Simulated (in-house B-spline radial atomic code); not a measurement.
Orbital energies and mean radii along the 7-electron series, configuration [He] 2s2 2p3. The effective charge is n√(-2ε), a non-relativistic measure. Computed with an all-electron radial atomic-structure program (B-spline basis): Dirac-Hartree-Fock, average of the configuration, finite nuclei.

For ions that NIST doesn't list, the configuration is carried over from the isoelectronic series.

```csv
ion,Z,energy of 1s1/2 (Eh),mean radius of 1s1/2 (bohr),energy of 2p1/2 (Eh),mean radius of 2p1/2 (bohr),energy of 2s1/2 (Eh),mean radius of 2s1/2 (bohr),effective charge of 1s1/2
Cf91+,98,-5430.8,0.012366,-1327.86,0.039896,-1347.07,0.049941,104.22
Es92+,99,-5567.49,0.012167,-1363.64,0.039173,-1383.17,0.049124,105.52
Fm93+,100,-5706.87,0.011971,-1400.25,0.03846,-1420.08,0.048318,106.84
Md94+,101,-5849.2,0.011778,-1437.73,0.037755,-1457.87,0.047523,108.16
No95+,102,-5994.48,0.011587,-1476.1,0.037059,-1496.53,0.046739,109.49
Lr96+,103,-6142.58,0.011399,-1515.4,0.036371,-1536.07,0.045967,110.84
Rf97+,104,-6293.98,0.011212,-1555.68,0.03569,-1576.58,0.045204,112.2
Db98+,105,-6448.6,0.011028,-1596.95,0.035017,-1618.08,0.044451,113.57
Sg99+,106,-6606.54,0.010846,-1639.27,0.034351,-1660.58,0.043706,114.95
Bh100+,107,-6767.89,0.010666,-1682.68,0.033692,-1704.13,0.042971,116.34
Hs101+,108,-6932.89,0.010487,-1727.22,0.033038,-1748.79,0.042244,117.75
Mt102+,109,-7101.05,0.010312,-1772.94,0.032391,-1794.48,0.041528,119.17
Ds103+,110,-7273.1,0.010138,-1819.89,0.031749,-1841.36,0.040819,120.61
Rg104+,111,-7449.34,0.0099645,-1868.15,0.031112,-1889.53,0.040116,122.06
Cn105+,112,-7629.43,0.0097934,-1917.77,0.030481,-1938.91,0.039422,123.53
Fl107+,114,-8002.32,0.0094556,-2021.34,0.02923,-2041.69,0.038055,126.51
Mc108+,115,-8195.64,0.0092885,-2075.47,0.02861,-2095.25,0.03738,128.03
Lv109+,116,-8393.35,0.0091231,-2131.25,0.027994,-2150.23,0.036713,129.56
Ts110+,117,-8596.11,0.0089587,-2188.79,0.027381,-2206.81,0.036052,131.12
Og111+,118,-8803.92,0.0087955,-2248.19,0.026771,-2265.02,0.035396,132.69
```

(1) How does the screening of 1s1/2 change?

Answers

(1) Z less the effective charge goes from -6.22 at Z = 98 to -14.69 at Z = 118.

Cost: 20 timed runs behind this took 0.25 to 0.64 s of wall time each (median 0.37 s), on one thread (processor not recorded).
